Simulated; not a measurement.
Pa III, 89 electrons, occupied as [Rn] 5f2 7p1 (not the ground configuration). Calculated with a radial shooting solver on a logarithmic mesh with Libxc functionals: Dirac Kohn-Sham, PBE, spin-unpolarised, spherical densities, point nucleus; open shells fill j = l - 1/2 first.

X-ray form factor f0, the Fourier transform of the density (f0(0) = 89):

| sin(theta)/lambda (1/angstrom) | f0 (electrons) |
|---|---|
| 0.05 | 87.744 |
| 0.1 | 84.595 |
| 0.15 | 80.577 |
| 0.2 | 76.271 |
| 0.25 | 71.971 |
| 0.3 | 67.889 |
| 0.4 | 60.740 |
| 0.5 | 54.806 |
| 0.6 | 49.706 |
| 0.8 | 41.333 |
| 1 | 34.938 |
| 1.25 | 28.774 |
| 1.5 | 23.911 |
| 2 | 17.445 |

Run time: the run behind this needed 0.32 s on one thread (processor not recorded).
